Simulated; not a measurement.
The numbers below are computed, except where a source is named.
Th XXVI, 65 electrons, occupied as [Kr] 4d10 4f14 5s2 5p3. Code: a radial shooting solver on a logarithmic mesh with Libxc functionals. Model: Dirac Kohn-Sham, PW91, spin-unpolarised, spherical densities, point nucleus; open shells are shared between the two j in proportion to 2j + 1.

Spin-orbit splittings of the eigenvalues, e(l+1/2) - e(l-1/2), with zeta = 2 splitting/(2l+1) and mean radii in bohr:

shell  occ.  splitting (eV)  zeta (eV)  <r> j=l-1/2  <r> j=l+1/2
2p        6            3438       2292      0.04744      0.05739
3p        6               ?          ?       0.1428       0.1608
3d       10           162.2      64.87       0.1387       0.1441
4p        6           206.3      137.6       0.3281       0.3630
4d       10           38.63      15.45       0.3594       0.3697
4f       14           10.12      2.892       0.3567       0.3616
5p        3           60.02      40.02       0.6682       0.7224

Estimate the 3p splitting.

Answer. 789.2 eV (zeta = 526.1 eV).

Timing: the calculation behind this needed 0.18 s of wall time on one thread of Intel Xeon Platinum 8488C. The host was shared, so the time is rough.
